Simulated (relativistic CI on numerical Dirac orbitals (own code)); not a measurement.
Judd-Ofelt analysis for Fm5+

Calculated at this level of theory: Dirac-Coulomb-Breit CI, separate exchange-only KLI orbitals for each configuration, model QED (radiative potential, 1s self-energy scaled to tabulated hydrogen-like ionisation energies), valence Slater integrals scaled by 0.75 (own radial code, finite nucleus).

Configuration 5f9 alone, in intermediate coupling. Take Ω₂ = 4.37, Ω₄ = 3.41, Ω₆ = 4.96 (10⁻²⁰ cm²) and refractive index n = 1.57 as given. A_ED = 64π⁴e²ν³ n(n² + 2)²/[27h(2J + 1)] Σ Ω_λ |U^λ|², in Gaussian units with ν in cm⁻¹, and A_MD is n³ times the free-ion magnetic-dipole rate; a dash marks a rate that is forbidden or under 2 % of the level's free-ion decay.

Emitting level 4D°_1/2 at 21729 cm⁻¹ (radiative decay alone: multiphonon quenching in a host is left out, and the level can lie too high or too low):

```
      To  ν (cm⁻¹)  U² squared  U⁴ squared  U⁶ squared  Free-ion A(M1) (s⁻¹)
6H°_15/2     21729      0.0000      0.0000      0.0000                     -
 4F°_9/2     14303      0.0000      0.0558      0.0000                     -
4G°_11/2     13397      0.0000      0.0000      0.1596                     -
6H°_13/2     10132      0.0000      0.0000      0.0598                     -
 4D°_3/2      8256      0.0308      0.0000      0.0000                  33.6
6F°_11/2      5699      0.0000      0.0000      0.0571                     -
 6H°_9/2      4186      0.0000      0.0635      0.0000                     -
 6F°_7/2      4008      0.0000      0.0647      0.0000                     -
6H°_15/2      3839      0.0000      0.0000      0.0000                     -
 6H°_7/2      3181      0.0000      0.0693      0.0000                     -
 4G°_5/2      2846      0.0491      0.0000      0.0000                     -
```

Task: Give the rates, branching ratios and the radiative lifetime.

Result: The rates are:

```
      To  λ (nm)  A_ED (s⁻¹)  A_MD (s⁻¹)  β (%)
6H°_15/2     460           0           0    0.0
 4F°_9/2     699         701           0   18.3
4G°_11/2     746        2390           0   62.6
6H°_13/2     987         388           0   10.1
 4D°_3/2    1211        95.2         130    5.9
6F°_11/2    1755          66           0    1.7
 6H°_9/2    2389          20           0    0.5
 6F°_7/2    2495        17.9           0    0.5
6H°_15/2    2605           0           0    0.0
 6H°_7/2    3143        9.58           0    0.3
 4G°_5/2    3513        6.22           0    0.2
```

τ_rad = 2.61e-04 s. Computed level positions enter as ν³, so measured ones would change the rates. For the strongest line (746 nm) and an assumed effective width Δλ = 17 nm (300 cm⁻¹), the Füchtbauer-Ladenburg formula σ = λ⁴A/(8πcn²Δλ) gives a peak emission cross-section of 2.4 × 10⁻²⁰ cm².

The run behind this took 0.32 s (wall time) on one thread (processor not recorded).
